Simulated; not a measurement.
The numbers below are computed, except where a source is named.
Np60+, configuration [Ar] 3d10 4s2 4p3. Code: a radial shooting solver on a logarithmic mesh with Libxc functionals. Model: scalar-relativistic Kohn-Sham, LB94 model potential, spin-polarised, spherical densities, finite nucleus; open shells are filled with parallel spins first (spin-orbit coupling, left out, can overturn this in heavy ions); Fermi nuclear charge, rms radius 5.7436 fm.

Normalised radial functions P(r) = r R(r), r in bohr:

r          3p down    4p up  4p down
0.0006069   0.0101   0.0061   0.0062
0.0007654   0.0146   0.0089   0.0089
0.000973    0.0214   0.0130   0.0131
0.001237    0.0314   0.0190   0.0192
0.00156     0.0454   0.0275   0.0277
0.001983    0.0664   0.0402   0.0405
0.002501    0.0956   0.0579   0.0583
0.003179    0.1388   0.0841   0.0846
0.004009    0.1981   0.1200   0.1207
0.005097    0.2840   0.1718   0.1729
0.006479    0.4024   0.2433   0.2447
0.008171    0.5554   0.3352   0.3372
0.01039     0.7587   0.4568   0.4596
0.0131      0.9977   0.5984   0.6021
0.01665     1.2735   0.7591   0.7637
0.02117     1.5383   0.9074   0.9128
0.0267      1.7138   0.9927   0.9987
0.03394     1.7041   0.9514   0.9571
0.0428      1.3912   0.7124   0.7167
0.05441     0.6652   0.2154   0.2167
0.06917    -0.4344  -0.4774  -0.4802
0.08724    -1.6279  -1.1196  -1.1261
0.1109     -2.5901  -1.3882  -1.3961
0.1399     -2.8797  -0.9456  -0.9509
0.1778     -2.4137   0.2257   0.2270
0.2242     -1.5268   1.5121   1.5197
0.285      -0.6749   2.1875   2.1909
0.3624     -0.1962   1.8423   1.8356
0.457      -0.0363   0.9954   0.9881
0.5809     -0.0034   0.3154   0.3127
0.7326     -0.0002   0.0577   0.0572
0.9314     0.0000   0.0047   0.0047

3p down: eigenvalue -8036.2 eV, 1 radial node at r = 0.0634 bohr, <r> = 0.147 bohr, 90 % of the charge inside 0.219 bohr. 4p up: eigenvalue -4051.7 eV, 2 radial nodes at r = 0.0589, 0.171 bohr, <r> = 0.296 bohr, 90 % of the charge inside 0.422 bohr. 4p down (empty): eigenvalue -4046.1 eV, 2 radial nodes at r = 0.0589, 0.171 bohr, <r> = 0.296 bohr, 90 % of the charge inside 0.422 bohr.

The run behind this took 0.32 s of wall time on one thread (processor not recorded).
